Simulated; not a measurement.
One start relaxed at several levels (unnamed code in def2-TZVP; the program runs unrestricted): Si(Me)2Cl2, multiplicity 3.

```xyz
11

C      1.4689    -0.5848    -0.3773
Si     0.0341     0.6566    -0.0919
C     -1.5087    -0.1761     0.5621
Cl     0.6233     2.1037     1.1882
Cl    -0.3834     1.6157    -1.9162
H      1.1997    -1.3549    -1.0957
H      2.3741    -0.0602    -0.7761
H      1.7180    -1.0561     0.5317
H     -2.3328     0.5189     0.6778
H     -1.8702    -0.9660    -0.1797
H     -1.3231    -0.6967     1.4770
```
Charge 0, spin multiplicity 3.

Bonds are judged by distance (1.2 times the sum of covalent radii, 1.32 for bridging hydrogen, 1.5 where pieces are held stiffly; atoms across a flat four-ring of two O, N, S or halogen bridges, and doubly bridged s-block atoms, are not joined).

The multiplicity alone is fixed; the levels may sit in different spatial states.

| level | first stationary point | lowering from it (kcal/mol) | final structure | point group | Cl–Si bonds (Å) | C–Si bonds (Å) | C–H bonds (Å) | lowest mode (cm⁻¹) | rough cost (core-s, shared machine) |
|---|---|---|---|---|---|---|---|---|---|
| PBE | very flat minimum (lowest mode 16 cm⁻¹; its symmetry is not resolved) | 0.0 | complex of CH3Cl2Si + CH3 (closest contact C···H 2.9 Å), C[Si](Cl)Cl.[CH3] | C1 | 2.079 to 2.080 | 1.879 | 1.087 to 1.102 | 16 | 900 |
| r2SCAN | minimum of the loosely bound pieces | 0.0 | complex of CH3Cl2Si + CH3 (closest contact C···H 2.9 Å), C[Si](Cl)Cl.[CH3] | C1 | 2.063 to 2.064 | 1.863 | 1.080 to 1.095 | 36 | 2000 |
| B3LYP (VWN5) | very flat minimum (lowest mode 6 cm⁻¹; its symmetry is not resolved) | 0.0 | separated C2H6ClSi + Cl (closest contact Cl···H 3.7 Å), C[Si](C)Cl.[Cl] | Cs | 2.094 | 1.881 | 1.091 to 1.094 | 6 | 5000 |
| PBE0 | very flat minimum (lowest mode 14 cm⁻¹; its symmetry is not resolved) | 0.0 | (withheld) | Cs | (withheld) | (withheld) | (withheld) | 14 | 4000 |

Problem. Estimate the withheld PBE0 entries.

Solution. 
- PBE0, final structure: separated C2H6ClSi + Cl (closest contact Cl···H 3.5 Å), C[Si](C)Cl.[Cl]
- PBE0, Cl–Si bonds (Å): 2.076
- PBE0, C–Si bonds (Å): 1.870
- PBE0, C–H bonds (Å): 1.091 to 1.095

Which piece holds the spin is not read from the run. Distances between the pieces and their soft modes are only loosely converged.
PBE: At this level the state lies 89.8 kcal/mol above the end found at multiplicity 1.
PBE, r2SCAN, PBE0: At the end point <S²> = 2.01.
r2SCAN: At this level the state lies 87.8 kcal/mol above the end found at multiplicity 1.
B3LYP (VWN5): At this level the state lies 108.4 kcal/mol above the end found at multiplicity 1.
B3LYP (VWN5): At the end point <S²> = 2.00.
PBE0: At this level the state lies 112.3 kcal/mol above the end found at multiplicity 1.
